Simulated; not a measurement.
Reaction (ligand exchange at the Si–N bond): `CCN[SiH2]Cl` + `NCF` → `FCN[SiH2]Cl` + `CCN`

Isolated molecules relaxed with PBE0-D4/def2-TZVP; ΔE leaves out vibrations. CBS: MP2 limit from def2 TZ/QZ plus the TZ coupled-cluster correction, frozen cores. Functionals use def2-TZVPP. One conformer a species, not always the lowest.

| level | ΔE (kcal/mol) |
| --- | --- |
| PBE-QIDH | 3.8 |
| revPBE | 3.3 |

What does CCSD(T)/CBS give? (Best estimate.)

The program gave: +3.8 kcal/mol. The listed levels differ from it by 0.0, -0.5 kcal/mol.

What do rigid-rotor, harmonic-oscillator terms from PBE0-D4/def2-TZVP frequencies (298.15 K, 1 bar) make of the CCSD(T)/CBS value? (Estimate.)

The program gave: ΔZPE = -0.2 kcal/mol, ΔH = +3.6 kcal/mol, ΔS = 8 J/(mol·K), ΔG = +3.1 kcal/mol. Modes under 50 cm⁻¹ make the entropy rough.

Largest T1 diagnostic among the species: 0.011.

Leaving LDA and LC-ωPBE aside and taking each functional with its dispersion term where it has one, the values, not all of them listed here, spread over 0.7 kcal/mol, from B2PLYP to BLYP-D4. The D4 term adds +0.8 kcal/mol with B3LYP and +0.5 kcal/mol with PBE0; it sums over pairs of atoms, weighted by their polarisabilities, and B3LYP, whose exchange is more repulsive, gets the larger term.

B3LYP here is the variant with VWN-RPA as its local correlation; programs differ in this.

CCSD(T)/CBS has its own doubt, a few kJ/mol and more with outer-core shells, so smaller differences from it don't rank the levels.

Wall times of runs on species here (7 to 13 atoms): BLYP-D4/def2-TZVPP single point (4 runs), 0.85 to 2.2 s each; PBE0-D4/def2-TZVPP single point (4 runs), 1.1 to 3.2 s each; PBE0-D4/def2-TZVP relaxation (4 runs), 7.5 to 38 s each; CCSD(T)/def2-TZVPP single point (4 runs), 13 s to 2.6 min each. They ran on 2 to 4 threads of various Arm Neoverse and Intel Xeon processors (where recorded). Some hosts were shared with other jobs. The program was a development build.
